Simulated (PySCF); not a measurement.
H$_{2}$BClF$_{2}$S (SMILES FB(F)Cl.S), singlet, at the geometry of the source list; DF-PBE0/def2-TZVPP (PySCF).

PySCF was given this input:
```python
from pyscf import gto, scf, dft

mol = gto.Mole()
mol.atom = '''
    B     0.842900    0.562700   -0.165600
    F     1.728300   -0.239600   -0.735300
    F     0.853400    0.550200    1.165200
    Cl    0.270200    1.975200   -1.003000
    S    -1.100600   -0.958200   -0.354100
    H    -0.729000   -1.709900    0.682700
    H    -1.865200   -0.180400    0.410100
'''
mol.basis = 'def2-tzvpp'
mol.charge = 0
mol.spin = 0
mol.verbose = 4
mol.max_memory = 1800
mol.build()

mf = dft.RKS(mol)
mf.xc = 'pbe0'
mf = mf.density_fit(auxbasis='def2-universal-jkfit')
mf.kernel()
```

What the program printed (banner, timings and long lists left out):

```
PySCF version 2.14.0

[INPUT] verbose = 4
[INPUT] num. atoms = 7
[INPUT] num. electrons = 58
[INPUT] charge = 0
[INPUT] spin (= nelec alpha-beta = 2S) = 0
[INPUT] symmetry False subgroup None
[INPUT] Mole.unit = angstrom
[INPUT] Symbol           X                Y                Z      unit          X                Y                Z       unit  Magmom
[INPUT]  1 B      0.842900000000   0.562700000000  -0.165600000000 AA    1.592850150396   1.063348890293  -0.312938646228 Bohr   0.0
[INPUT]  2 F      1.728300000000  -0.239600000000  -0.735300000000 AA    3.266013661086  -0.452778379446  -1.389515619393 Bohr   0.0
[INPUT]  3 F      0.853400000000   0.550200000000   1.165200000000 AA    1.612692274704   1.039727313736   2.201908880343 Bohr   0.0
[INPUT]  4 Cl     0.270200000000   1.975200000000  -1.003000000000 AA    0.510603998857   3.732587041241  -1.895395302939 Bohr   0.0
[INPUT]  5 S     -1.100600000000  -0.958200000000  -0.354100000000 AA   -2.079832572696  -1.810735572558  -0.669152020708 Bohr   0.0
[INPUT]  6 H     -0.729000000000  -1.709900000000   0.682700000000 AA   -1.377610344808  -3.231242700394   1.290116025241 Bohr   0.0
[INPUT]  7 H     -1.865200000000  -0.180400000000   0.410100000000 AA   -3.524717167539  -0.340906592872   0.774976683684 Bohr   0.0

nuclear repulsion = 280.357522059329
number of shells = 73
number of NR pGTOs = 296
number of NR cGTOs = 205
basis = def2-tzvpp
ecp = {}

******** <class 'pyscf.df.df_jk.DFRKS'> ********
method = DFRKS
initial guess = minao
damping factor = 0
level_shift factor = 0
DIIS = <class 'pyscf.scf.diis.CDIIS'>
diis_start_cycle = 1
diis_space = 8
diis_damp = 0
SCF conv_tol = 1e-09
SCF conv_tol_grad = None
SCF max_cycles = 50
direct_scf = False
XC library pyscf.dft.libxc version 7.1.2
    S. Lehtola, C. Steigemann, M. J. T. Oliveira, and M. A. L. Marques,  SoftwareX 7, 1–5 (2018)
XC functionals = pbe0
    C. Adamo and V. Barone,  J. Chem. Phys. 110, 6158 (1999)
    M. Ernzerhof and G. E. Scuseria,  J. Chem. Phys. 110, 5029 (1999)
radial grids:
    Treutler-Ahlrichs [JCP 102, 346 (1995); DOI:10.1063/1.469408] (M4) radial grids

becke partition: Becke, JCP 88, 2547 (1988); DOI:10.1063/1.454033
pruning grids: <function nwchem_prune>
grids dens level: 3
symmetrized grids: False
atomic radii adjust function: <function treutler_atomic_radii_adjust>
small_rho_cutoff = 0
Set gradient conv threshold to 3.16228e-05
Initial guess from minao.
tot grids = 99952
******** <class 'pyscf.df.df.DF'> ********
auxbasis = def2-universal-jkfit
init E= -1084.3063171542
  HOMO = -0.313034530842835  LUMO = -0.0217769567740919  gap/eV = 7.92552
cycle= 1 E= -1083.82898922654  delta_E= 0.477  |g|= 0.663  |ddm|= 2.07
  HOMO = -0.303278111573667  LUMO = -0.0175047482280682  gap/eV = 7.77629
cycle= 2 E= -1083.76591602186  delta_E= 0.0631  |g|= 0.972  |ddm|= 0.726
  HOMO = -0.310353341689764  LUMO = -0.00831700986463488  gap/eV = 8.21883
cycle= 3 E= -1083.9007274788  delta_E= -0.135  |g|= 0.0495  |ddm|= 0.394
  HOMO = -0.316961509242379  LUMO = -0.00858405627005344  gap/eV = 8.39138
cycle= 4 E= -1083.90124458825  delta_E= -0.000517  |g|= 0.0247  |ddm|= 0.0628
  HOMO = -0.314968960314652  LUMO = -0.00697937440449757  gap/eV = 8.38082
cycle= 5 E= -1083.90136102206  delta_E= -0.000116  |g|= 0.00308  |ddm|= 0.0186
  HOMO = -0.31481947721267  LUMO = -0.00693176913840365  gap/eV = 8.37805
cycle= 6 E= -1083.90136229911  delta_E= -1.28e-06  |g|= 0.00178  |ddm|= 0.00299
  HOMO = -0.314844794014144  LUMO = -0.00694166007322002  gap/eV = 8.37847
cycle= 7 E= -1083.90136298576  delta_E= -6.87e-07  |g|= 0.000259  |ddm|= 0.00126
  HOMO = -0.31483805992642  LUMO = -0.0069379173762708  gap/eV = 8.37839
cycle= 8 E= -1083.90136299768  delta_E= -1.19e-08  |g|= 0.0001  |ddm|= 0.000216
  HOMO = -0.314845519856595  LUMO = -0.00694472889384298  gap/eV = 8.37841
cycle= 9 E= -1083.90136299972  delta_E= -2.04e-09  |g|= 2.36e-05  |ddm|= 7.19e-05
  HOMO = -0.314845360964979  LUMO = -0.0069442589646581  gap/eV = 8.37842
cycle= 10 E= -1083.9013629998  delta_E= -8.37e-11  |g|= 5.86e-06  |ddm|= 1.29e-05
  HOMO = -0.314844892693158  LUMO = -0.00694360074230744  gap/eV = 8.37842
Extra cycle  E= -1083.9013629998  delta_E= 6.37e-12  |g|= 8.2e-06  |ddm|= 6.71e-06
converged SCF energy = -1083.9013629998
```
